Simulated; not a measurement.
All-electron atom: He in [He]. Method: Dirac Kohn-Sham, PBE, spin-unpolarised, spherical densities, finite nucleus; Gaussian nuclear charge, rms radius 1.6755 fm; computed with a radial shooting solver on a logarithmic mesh with Libxc functionals.

Radial electron density D(r) = 4 pi r^2 rho(r):

r (bohr),D(r) (e/bohr)
0.0475,0.08632
0.05574,0.1150
0.06541,0.1523
0.07676,0.2004
0.09007,0.2617
0.1057,0.3386
0.124,0.4335
0.1456,0.5481
0.1708,0.6833
0.2005,0.8378
0.2352,1.008
0.2761,1.186
0.3214,1.352
0.3771,1.509
0.4426,1.631
0.5194,1.698
0.6095,1.696
0.7153,1.615
0.8394,1.459
0.985,1.241
1.156,0.9865
1.356,0.7265
1.592,0.4908
1.868,0.3008
2.192,0.1649
2.572,0.07940
3.019,0.03280
3.543,0.01130

D(r) has 1 maximum, at r = 0.558 bohr.

Cost: the run behind this took 5.2 s (wall time) on one thread (processor not recorded).
